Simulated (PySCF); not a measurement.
NICS in isomers of C3H3FN2S.

Definitions: NICS(0) = −σiso at the ring centroid; NICS(1) = −σiso and NICS(1)zz = −σzz at ±1 Å along the ring normal z. Level: GIAO PBE0/pcSseg-1 (PySCF, non-relativistic, gas phase) on the GFN2-xTB geometries, one conformer each. Atom numbers follow the mapped SMILES.

Question: Order these rings by mean NICS(1)zz, lowest (most negative) first (ppm).
A. ring C2–C3–S4–N5–C6 in `[NH2:1][c:2]1[cH:3][s:4][n:5][c:6]1[F:7]`
B. ring C3–N4–C5–S6–N7 in `[F:1][CH2:2][c:3]1[n:4][cH:5][s:6][n:7]1`
C. ring C3–N4–C5–N6–S7 in `[F:1][CH2:2][c:3]1[n:4][cH:5][n:6][s:7]1`

Answer: B (-33.0), C (-32.0), A (-24.2).

```tsv
SMILES	ring	NICS(0)	NICS(1)	NICS(1)zz	HOMA	rms pucker (Å)	ring atoms with four or more neighbours
FCc1ncsn1	5-membered ring with 2 N and S; formal bonds all aromatic	-14.1	-13.2	-33.0	–	0.00	0
FCc1ncns1	5-membered ring with 2 N and S; formal bonds all aromatic	-14.0	-12.7	-32.0	–	0.00	0
Nc1csnc1F	5-membered ring with N and S; formal bonds all aromatic	-14.2	-10.4	-24.2	–	0.00	0
```

NICS(0) gives another order. The isotropic NICS(1) gives the same order. NICS(1) and NICS(1)zz are means over the two faces.

Cost: 3 timed runs behind this (PBE0/pcSseg-1 NMR shielding; inputs of 10 atoms) needed 10 to 24 s of wall time each, on one thread of Arm Neoverse V2 or Intel Xeon Platinum 8375C (where recorded). Some hosts were shared, so the times are rough.
